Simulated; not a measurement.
Born–Oppenheimer molecular dynamics of AlCl2FH5NO (11 atoms, charge 0, multiplicity 1). It starts from a rough guess of a transition structure, not a stationary point.

Computed with an electronic-structure code, UKS PBE-D4/STO-3G.

```yaml
ensemble: NVE (velocity Verlet)
time_step: 0.5 fs
steps_asked: 150
starting_velocities_drawn_for: 100 K
seed: 683463
```

Frames 5 fs apart, positions in Å, forces in eV/Å.

Velocities at 10.0 fs (Å/ps):

```
Al -1.87 22.78 -0.91
O -6.87 -11.37 10.38
Cl -0.58 0.86 -1.11
Cl 1.47 -1.17 1.63
H -6.66 3.43 17.33
N 14.46 -8.68 -8.70
H -13.26 3.37 11.94
F -0.56 -11.96 -2.69
H -59.49 -40.97 -10.97
H 12.18 -10.13 1.68
H 4.94 -28.04 -7.10
```

```xyz
11
Properties=species:S:1:pos:R:3:forces:R:3 time_fs=10.0 energy_less_start_eV=-1.653 T=1518
Al 0.256 -1.249 -0.040 0.41 3.97 -0.15
O 1.470 0.180 -0.760 -1.81 -1.25 4.11
Cl -0.437 -2.355 -1.661 -0.12 -0.19 -0.12
Cl 1.250 -2.012 1.628 -0.11 -0.20 0.04
H -0.609 1.189 0.378 0.10 0.44 0.11
N -1.155 0.083 0.621 3.06 -1.06 -1.51
H 0.836 1.229 -0.426 0.55 0.10 0.33
F 0.170 2.054 0.054 -0.22 -1.26 -0.35
H 1.301 0.183 -1.720 -0.49 -0.22 -3.18
H -1.381 0.013 1.608 0.27 -0.16 2.28
H -2.096 0.024 0.241 -1.64 -0.16 -1.55
11
Properties=species:S:1:pos:R:3:forces:R:3 time_fs=15.0 energy_less_start_eV=-2.031 T=1842
Al 0.250 -1.123 -0.045 1.00 -0.99 0.57
O 1.419 0.115 -0.705 -1.78 -0.50 -2.85
Cl -0.440 -2.351 -1.666 0.21 0.57 0.64
Cl 1.256 -2.018 1.636 -0.63 0.31 -0.72
H -0.627 1.218 0.439 0.29 -0.48 -0.71
N -1.077 0.033 0.577 -2.53 -0.02 1.75
H 0.856 1.208 -0.364 0.36 -0.46 -0.21
F 0.164 1.992 0.041 -0.21 0.62 0.23
H 1.045 -0.012 -1.747 1.39 0.76 2.36
H -1.267 -0.054 1.663 0.24 -0.15 -1.79
H -2.076 -0.113 0.127 1.65 0.34 0.73
11
Properties=species:S:1:pos:R:3:forces:R:3 time_fs=20.0 energy_less_start_eV=-1.111 T=1049
Al 0.251 -1.009 -0.043 0.56 -8.11 1.73
O 1.351 0.048 -0.672 3.13 2.57 -0.58
Cl -0.441 -2.343 -1.667 0.50 1.24 1.15
Cl 1.258 -2.022 1.638 -0.92 0.76 -1.18
H -0.587 1.162 0.363 -0.17 -0.26 -0.05
N -1.024 -0.016 0.552 -0.93 1.97 0.45
H 0.938 1.130 -0.332 -0.69 0.81 0.02
F 0.158 1.934 0.029 1.08 0.71 -0.33
H 0.996 -0.070 -1.588 0.31 0.64 -2.65
H -1.129 -0.164 1.550 -0.87 -0.19 1.82
H -1.895 -0.203 0.070 -2.01 -0.13 -0.39
11
Properties=species:S:1:pos:R:3:forces:R:3 time_fs=25.0 energy_less_start_eV=-0.440 T=474
Al 0.258 -0.964 -0.028 0.51 -11.49 0.88
O 1.325 0.019 -0.666 4.22 4.99 -5.77
Cl -0.439 -2.326 -1.660 0.46 1.27 1.30
Cl 1.254 -2.021 1.633 -0.91 0.86 -1.09
H -0.587 1.062 0.279 -0.40 0.73 0.73
N -1.009 -0.038 0.546 -6.13 0.88 2.69
H 0.914 1.175 -0.314 0.61 -0.59 -0.47
F 0.163 1.887 0.013 0.03 1.93 -0.03
H 1.087 0.013 -1.720 1.05 0.09 2.11
H -1.149 -0.275 1.597 -0.28 0.84 -1.22
H -1.937 -0.275 0.040 0.84 0.49 0.89
11
Properties=species:S:1:pos:R:3:forces:R:3 time_fs=30.0 energy_less_start_eV=-1.786 T=1626
Al 0.270 -1.014 -0.006 0.59 -5.65 -0.84
O 1.357 0.055 -0.719 2.36 2.09 -1.39
Cl -0.435 -2.302 -1.645 0.37 0.85 1.06
Cl 1.245 -2.015 1.621 -0.46 0.47 -0.54
H -0.649 1.100 0.334 0.60 0.29 -0.02
N -1.075 -0.040 0.576 -1.59 0.76 0.74
H 0.962 1.137 -0.374 -0.59 0.02 0.17
F 0.169 1.862 -0.003 -0.16 1.48 0.16
H 1.389 0.135 -1.733 -0.06 -0.56 0.15
H -1.263 -0.243 1.571 -0.18 0.25 1.11
H -1.967 -0.277 0.111 -0.87 0.02 -0.62
11
Properties=species:S:1:pos:R:3:forces:R:3 time_fs=35.0 energy_less_start_eV=-2.067 T=1869
Al 0.287 -1.114 0.009 -0.44 0.73 -1.80
O 1.427 0.122 -0.788 -0.12 -1.19 1.47
Cl -0.427 -2.271 -1.623 0.11 0.06 0.27
Cl 1.232 -2.005 1.605 0.37 -0.31 0.60
H -0.619 1.182 0.401 -0.37 -1.15 -0.30
N -1.177 -0.030 0.622 0.33 -0.02 0.45
H 0.919 1.096 -0.428 -0.06 0.28 -0.43
F 0.174 1.857 -0.017 -0.30 1.69 0.45
H 1.637 0.148 -1.778 -0.49 -0.39 -0.13
H -1.404 -0.144 1.671 0.18 -0.03 -0.98
H -2.100 -0.249 0.112 0.79 0.33 0.41
11
Properties=species:S:1:pos:R:3:forces:R:3 time_fs=40.0 energy_less_start_eV=-1.251 T=1170
Al 0.300 -1.210 0.009 -0.76 4.57 -1.76
O 1.496 0.175 -0.837 -0.37 -2.76 -0.14
Cl -0.420 -2.241 -1.599 -0.48 -0.89 -0.98
Cl 1.222 -1.998 1.594 1.07 -0.99 1.81
H -0.636 1.061 0.392 -0.04 0.35 -0.32
N -1.266 -0.020 0.671 2.85 -0.65 -1.10
H 0.853 1.130 -0.566 0.13 0.56 -0.20
F 0.173 1.871 -0.024 -1.07 -0.23 0.40
H 1.805 0.047 -1.867 -1.41 0.14 2.24
H -1.530 -0.049 1.690 0.09 -0.20 0.12
H -2.160 -0.164 0.133 -0.01 0.10 -0.07
11
Properties=species:S:1:pos:R:3:forces:R:3 time_fs=45.0 energy_less_start_eV=-0.440 T=473
Al 0.307 -1.267 -0.006 -0.26 6.51 -0.45
O 1.550 0.191 -0.865 -2.65 -1.22 4.16
Cl -0.415 -2.216 -1.582 -1.12 -1.75 -2.39
Cl 1.218 -1.996 1.595 1.23 -1.17 2.14
H -0.668 0.998 0.329 0.18 0.69 0.47
N -1.309 -0.020 0.703 2.40 -0.75 -1.68
H 0.830 1.242 -0.730 0.17 -0.64 1.04
F 0.160 1.884 -0.029 -0.80 -0.81 -0.62
H 1.757 -0.047 -1.797 -0.02 -0.62 -2.44
H -1.623 -0.001 1.721 0.48 -0.05 -0.36
H -2.214 -0.069 0.143 0.38 -0.18 0.12
11
Properties=species:S:1:pos:R:3:forces:R:3 time_fs=50.0 energy_less_start_eV=-0.433 T=468
Al 0.312 -1.266 -0.025 0.11 6.42 1.24
O 1.574 0.182 -0.855 -2.13 -3.08 -1.21
Cl -0.418 -2.203 -1.581 -1.32 -2.03 -2.92
Cl 1.223 -2.003 1.609 0.84 -0.88 1.46
H -0.668 1.064 0.357 -0.12 -0.58 0.35
N -1.306 -0.031 0.704 2.35 0.38 -1.53
H 0.839 1.232 -0.688 0.02 -0.77 0.62
F 0.137 1.888 -0.039 -0.39 -0.25 -0.48
H 1.595 -0.197 -1.915 -0.40 1.48 2.79
H -1.623 0.031 1.725 0.52 -0.31 -0.51
H -2.222 -0.008 0.150 0.52 -0.39 0.17
11
Properties=species:S:1:pos:R:3:forces:R:3 time_fs=55.0 energy_less_start_eV=-1.326 T=1236
Al 0.317 -1.210 -0.033 0.38 4.16 1.64
O 1.564 0.134 -0.839 -1.59 -1.52 5.13
Cl -0.430 -2.203 -1.598 -0.83 -1.36 -1.92
Cl 1.233 -2.016 1.633 0.20 -0.34 0.40
H -0.675 1.048 0.446 0.23 0.32 -0.71
N -1.258 -0.039 0.678 2.64 -0.01 -0.94
H 0.845 1.088 -0.498 -0.21 0.96 -0.15
F 0.109 1.886 -0.055 -0.12 -1.27 0.17
H 1.371 -0.124 -1.753 -0.70 -0.23 -3.70
H -1.527 -0.008 1.692 0.11 -0.47 0.32
H -2.169 -0.035 0.155 -0.10 -0.25 -0.24
11
Properties=species:S:1:pos:R:3:forces:R:3 time_fs=60.0 energy_less_start_eV=-1.918 T=1744
Al 0.325 -1.119 -0.028 -0.14 -0.11 0.86
O 1.524 0.057 -0.786 -2.86 0.42 -2.44
Cl -0.447 -2.212 -1.629 -0.15 -0.31 -0.31
Cl 1.245 -2.030 1.660 -0.32 0.25 -0.48
H -0.659 1.070 0.407 -0.42 -0.13 -0.13
N -1.168 -0.044 0.637 0.14 -0.23 0.45
H 0.837 1.100 -0.347 0.84 -0.06 -0.78
F 0.080 1.872 -0.070 0.12 0.22 0.31
H 1.084 0.044 -1.843 1.60 0.02 3.21
H -1.391 -0.155 1.692 0.22 0.03 -1.19
H -2.116 -0.127 0.125 0.98 -0.11 0.49
11
Properties=species:S:1:pos:R:3:forces:R:3 time_fs=65.0 energy_less_start_eV=-1.347 T=1255
Al 0.332 -1.029 -0.014 -0.76 -5.47 0.92
O 1.452 -0.012 -0.747 2.85 3.16 2.94
Cl -0.465 -2.224 -1.662 0.39 0.62 0.93
Cl 1.255 -2.043 1.684 -0.68 0.74 -1.11
H -0.702 1.077 0.329 0.41 -0.07 0.32
N -1.067 -0.054 0.597 -0.58 0.17 0.11
H 0.956 1.138 -0.332 -0.77 -0.01 0.52
F 0.053 1.858 -0.082 1.58 0.71 -0.52
H 1.040 0.204 -1.575 -1.28 0.22 -4.78
H -1.234 -0.296 1.584 -0.26 0.25 1.28
H -1.963 -0.248 0.127 -0.91 -0.31 -0.59
```

Of the whole run (75 fs, mean temperature of the second half 972 K): The conserved energy stayed within 0.98 meV per atom of its start (net change -0.43 meV per atom), so the integration is sound. The system heated up, since it started high on the potential surface and ran downhill. A run of 0.075 ps of so small a system gives no equilibrium averages. The orbitals stay closed-shell, which can raise the energy where a bond breaks towards radicals; this wasn't checked here. Limits of this set-up: minimal basis.

Time of the run: 6 min on 1 thread of Intel(R) Xeon(R) 6975P-C (Granite Rapids), on a shared host, peak memory 0.15 GiB.
